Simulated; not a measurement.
Neutral tennessine, 117 electrons, occupied as [Rn] 5f14 6d10 7s2 7p5 (a chosen configuration; the ground configuration is not known).

All-electron calculation, Dirac Kohn-Sham, exchange-only B88, spin-unpolarised, spherical densities, point nucleus; open shells are shared between the two j in proportion to 2j + 1. Program: a radial shooting solver on a logarithmic mesh with Libxc functionals.

Energy parts (eV):
total: -1464945.97
kinetic: 2315576.29
electron-nucleus: -4269412.62
Hartree: 509938.46
exchange: -21048.11

Orbitals (lengths in bohr, moments of r in powers of bohr; <r^-3> diverges for s and p1/2):
\begin{tabular}{lrrrr}
orbital & occ. & eigenvalue (eV) & <r^-3> & <r^4> \\ \hline
1s1/2 & 2 & -219149.9 & - & 4.446e-08 \\
2s1/2 & 2 & -45620.85 & - & 5.147e-06 \\
2p1/2 & 2 & -44174.93 & - & 2.650e-06 \\
2p3/2 & 4 & -29988.87 & 88020 & 9.602e-06 \\
3s1/2 & 2 & -12344.05 & - & 0.0001902 \\
3p1/2 & 2 & -11722.21 & - & 0.0001536 \\
3p3/2 & 4 & -8258.695 & 24470 & 0.0003872 \\
3d3/2 & 4 & -7438.082 & 4447 & 0.0002304 \\
3d5/2 & 6 & -6890.895 & 2834 & 0.0002870 \\
4s1/2 & 2 & -3613.811 & - & 0.003572 \\
4p1/2 & 2 & -3322.779 & - & 0.003447 \\
4p3/2 & 4 & -2320.805 & 7328 & 0.007567 \\
4d3/2 & 4 & -1917.403 & 1314 & 0.007041 \\
4d5/2 & 6 & -1766.557 & 804.4 & 0.008407 \\
4f5/2 & 6 & -1239.105 & 222.0 & 0.006628 \\
4f7/2 & 8 & -1194.082 & 199.1 & 0.007194 \\
5s1/2 & 2 & -988.4182 & - & 0.05010 \\
5p1/2 & 2 & -858.9651 & - & 0.05447 \\
5p3/2 & 4 & -562.4311 & 2165 & 0.1169 \\
5d3/2 & 4 & -388.6407 & 356.5 & 0.1479 \\
5d5/2 & 6 & -348.7781 & 213.5 & 0.1773 \\
5f5/2 & 6 & -140.7342 & 46.43 & 0.3160 \\
5f7/2 & 8 & -131.6064 & 40.97 & 0.3471 \\
6s1/2 & 2 & -205.7302 & - & 0.7695 \\
6p1/2 & 2 & -156.8902 & - & 0.9855 \\
6p3/2 & 4 & -87.5979 & 476.8 & 2.435 \\
6d3/2 & 4 & -32.8171 & 57.47 & 5.901 \\
6d5/2 & 6 & -26.6029 & 32.57 & 7.797 \\
7s1/2 & 2 & -23.6153 & - & 22.60 \\
7p1/2 & 1.66667 & -11.6743 & - & 48.80 \\
7p3/2 & 3.33333 & -4.0095 & 41.27 & 250.9 \\
\end{tabular}

The highest occupied level is 7p3/2 at -4.009 eV. Summed over all electrons, <r^2> = 100.8 bohr^2, which gives a Langevin (diamagnetic) susceptibility term of -79.8 x 10^-6 cm^3/mol.

Run on one thread of a shared host, so times are rough (Arm Neoverse V2): 0.23 s of CPU time, 0.23 s wall, 15 iterations on 2728 mesh points.
